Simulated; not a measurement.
All-electron atom: Sg+ in [Rn] 5f14 6d4 7s1 (not the ground configuration).

Calculated with a radial shooting solver on a logarithmic mesh with Libxc functionals: scalar-relativistic Kohn-Sham, PBE, spin-unpolarised, spherical densities, finite nucleus; Fermi nuclear charge, rms radius 5.97 fm (estimated from 0.836 A^(1/3) + 0.57 fm).

Energy parts (hartree):
part                        energy
total                  -40454.0238
kinetic                 51248.6875
electron-nucleus      -105733.9339
Hartree                 14645.1823
exchange-correlation     -613.9596

Orbitals (lengths in bohr, moments of r in powers of bohr; <r^-3> diverges for s and p1/2; r(90%) holds 90 % of the orbital's charge):
| orbital | occ. | eigenvalue (hartree) | <r^4> | <r^-3> | r(90%) |
|---|---|---|---|---|---|
| 1s | 2 | -6089.667 | 8.798e-08 | - | 0.0205 |
| 2s | 2 | -1207.301 | 0.00001112 | - | 0.0718 |
| 2p | 6 | -941.1498 | 0.00001216 | 89220 | 0.0734 |
| 3s | 2 | -318.4648 | 0.0003926 | - | 0.174 |
| 3p | 6 | -246.7941 | 0.0005380 | 22920 | 0.189 |
| 3d | 10 | -197.9838 | 0.0004271 | 2179 | 0.179 |
| 4s | 2 | -88.04854 | 0.007439 | - | 0.362 |
| 4p | 6 | -64.79240 | 0.01138 | 6482 | 0.403 |
| 4d | 10 | -46.19038 | 0.01387 | 576.2 | 0.425 |
| 4f | 14 | -28.12981 | 0.01322 | 134.5 | 0.421 |
| 5s | 2 | -21.54994 | 0.1138 | - | 0.712 |
| 5p | 6 | -13.95278 | 0.2006 | 1761 | 0.821 |
| 5d | 10 | -7.38300 | 0.3657 | 134.5 | 0.957 |
| 6s | 2 | -3.60690 | 2.423 | - | 1.53 |
| 6p | 6 | -1.76229 | 6.652 | 292.3 | 1.97 |
| 5f | 14 | -1.37221 | 1.457 | 19.75 | 1.33 |
| 7s | 1 | -0.49845 | 122.8 | - | 4.11 |
| 6d | 4 | -0.40020 | 59.66 | 9.725 | 3.42 |

The highest occupied level is 6d at -10.890 eV. Summed over all electrons, <r^2> = 70.58 bohr^2, which gives a Langevin (diamagnetic) susceptibility term of -55.9 x 10^-6 cm^3/mol. The density falls to 0.001 e/bohr^3 at r = 4.40 bohr.

The calculation behind this needed 0.2 s on one thread (processor not recorded).
